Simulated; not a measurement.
Coulomb parameter of the 3d shell of the cobalt ion Co3+ in the model configuration [Ar] 3d5 4p1, as a second difference U = [E(n + 0.5) + E(n - 0.5) - 2 E(n)] / (0.5)^2 with all orbitals relaxed. "Bare": the charge of the atom changes with n. "Screened": the 4p shell takes up the change at fixed total charge, which measures U(3d,3d) + U(4p,4p) - 2 U(3d,4p). All-electron calculation, Dirac Kohn-Sham, LDA (Slater exchange, Perdew-Wang correlation), spin-unpolarised, spherical densities, finite nucleus; open shells are shared between the two j in proportion to 2j + 1; Fermi nuclear charge, rms radius 3.7875 fm. Program: a radial shooting solver on a logarithmic mesh with Libxc functionals. Estimate both.

Answer. U(bare) = 20.566 eV, U(screened by 4p) = 6.345 eV.

Cost: 5 timed runs behind this took 0.08 to 0.09 s of wall time each (median 0.09 s), on one thread (processor not recorded).
